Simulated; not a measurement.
All-electron atom: Es54+ in [Kr] 4d9 (the NIST ground configuration). Method: non-relativistic Kohn-Sham, LDA (Slater exchange, Perdew-Wang correlation), spin-unpolarised, spherical densities, point nucleus; relativity is left out, which matters for an element this heavy; computed with a radial shooting solver on a logarithmic mesh with Libxc functionals.

Unscreened Slater integrals over Kohn-Sham orbitals (hartree).

| integral | value |
|---|---|
| F0(4d,4d) | 3.1053 |
| F2(4d,4d) | 1.5845 |
| F4(4d,4d) | 1.0813 |
| F0(4d,4p) | 3.0281 |
| F2(4d,4p) | 1.5450 |
| G1(4d,4p) | 1.8537 |
| G3(4d,4p) | 1.2052 |
| F0(4d,4s) | 3.0003 |
| G2(4d,4s) | 1.4010 |
| F0(4d,3d) | 3.9610 |
| F2(4d,3d) | 1.2004 |
| F4(4d,3d) | 0.60752 |
| G0(4d,3d) | 0.36866 |
| G2(4d,3d) | 0.47991 |
| G4(4d,3d) | 0.38227 |
| F0(4p,4p) | 2.9686 |
| F2(4p,4p) | 1.5482 |
| F0(4p,4s) | 2.9431 |
| G1(4p,4s) | 1.9726 |
| F0(4p,3d) | 3.7770 |
| F2(4p,3d) | 1.0687 |
| G1(4p,3d) | 0.34171 |
| G3(4p,3d) | 0.34559 |
| F0(4s,4s) | 2.9207 |
| F0(4s,3d) | 3.7060 |
| G2(4s,3d) | 0.32038 |
| F0(3d,3d) | 7.1040 |
| F2(3d,3d) | 3.6715 |
| F4(3d,3d) | 2.3745 |

Derived for the open shells (J is the average intra-shell exchange parameter used in DFT+U). 4d: Racah B = F2/49 - 5 F4/441 = 0.02008 hartree, C = 35 F4/441 = 0.08582 hartree, C/B = 4.27, F4/F2 = 0.682, J = (F2 + F4)/14 = 0.1904 hartree.

Run time: the run behind this took 0.07 s of wall time on one thread (processor not recorded).
